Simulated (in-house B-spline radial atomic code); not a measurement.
Radial electron density of neutral radium, [Rn] 6d1 7s1. Computed with a radial B-spline atomic code at the basis-set limit: Dirac-Kohn-Sham LDA VWN5, spherical fractional occupations, Fermi nucleus of rms radius 5.7211 fm, inside a hard spherical wall at 4.76 bohr.

Columns: r (bohr), 4πr²n(r) (electrons per bohr), bar.

```
0.000347    3.886 #
0.000429    5.357 #
 0.00053    7.332 ##
0.000655    9.978 ###
0.000809    13.48 ####
   0.001    18.09 #####
 0.00124    24.17 ######
 0.00153    31.74 ########
 0.00189    41.23 ###########
 0.00233    52.63 ##############
 0.00288    66.14 #################
 0.00356    81.25 #####################
  0.0044    97.06 #########################
 0.00544    112.1 #############################
 0.00672    124.4 #################################
 0.00831    131.9 ##################################
  0.0103      133 ###################################
  0.0127    128.3 ##################################
  0.0157    121.1 ################################
  0.0194    117.4 ###############################
  0.0239    123.2 ################################
  0.0296    139.9 #####################################
  0.0366    159.7 ##########################################
  0.0452    168.4 ############################################
  0.0558    158.4 #########################################
   0.069    140.1 #####################################
  0.0853    136.4 ####################################
   0.105    152.3 ########################################
    0.13    160.9 ##########################################
   0.161    136.1 ####################################
   0.199    102.4 ###########################
   0.246    99.63 ##########################
   0.304    113.1 ##############################
   0.375    100.2 ##########################
   0.464    64.54 #################
   0.573    40.92 ###########
   0.708     33.9 #########
   0.875    27.32 #######
    1.08    17.82 #####
    1.34    10.92 ###
    1.65    7.713 ##
    2.04    5.511 #
    2.52    3.652 #
    3.12     2.19 #
    3.85    0.823 
    4.71 0.002737
```

On this grid the curve has 4 maxima, near 0.0103, 0.0452, 0.13, 0.304 bohr.

The 7s1/2 radial function P(r) = rR(r), positive near the nucleus, with its small component Q(r) (sign convention: Q ≈ (P' + κP/r)/2c):

```json
{"r (bohr)": "0.000227", "P": "0.011", "Q": "-0.003533"}
{"r (bohr)": "0.000347", "P": "0.01519", "Q": "-0.005224"}
{"r (bohr)": "0.00053", "P": "0.02073", "Q": "-0.007405"}
{"r (bohr)": "0.000809", "P": "0.0279", "Q": "-0.01023"}
{"r (bohr)": "0.00124", "P": "0.03699", "Q": "-0.01391"}
{"r (bohr)": "0.00189", "P": "0.04757", "Q": "-0.01842"}
{"r (bohr)": "0.00288", "P": "0.05861", "Q": "-0.0237"}
{"r (bohr)": "0.0044", "P": "0.06731", "Q": "-0.02927"}
{"r (bohr)": "0.00672", "P": "0.06779", "Q": "-0.03379"}
{"r (bohr)": "0.0103", "P": "0.05084", "Q": "-0.0348"}
{"r (bohr)": "0.0157", "P": "0.008219", "Q": "-0.029"}
{"r (bohr)": "0.0239", "P": "-0.05579", "Q": "-0.01422"}
{"r (bohr)": "0.0366", "P": "-0.1036", "Q": "0.006535"}
{"r (bohr)": "0.0558", "P": "-0.06087", "Q": "0.01974"}
{"r (bohr)": "0.0853", "P": "0.08434", "Q": "0.01118"}
{"r (bohr)": "0.13", "P": "0.1355", "Q": "-0.009688"}
{"r (bohr)": "0.199", "P": "-0.08773", "Q": "-0.01027"}
{"r (bohr)": "0.304", "P": "-0.1802", "Q": "0.007228"}
{"r (bohr)": "0.464", "P": "0.1859", "Q": "0.005539"}
{"r (bohr)": "0.708", "P": "0.2051", "Q": "-0.005997"}
{"r (bohr)": "1.08", "P": "-0.3592", "Q": "-0.002448"}
{"r (bohr)": "1.65", "P": "-0.3037", "Q": "0.003817"}
{"r (bohr)": "2.52", "P": "0.5245", "Q": "0.001847"}
{"r (bohr)": "3.85", "P": "0.6104", "Q": "-0.002383"}
```

Cost: the run behind this needed 0.85 s (wall time) on one thread (processor not recorded).
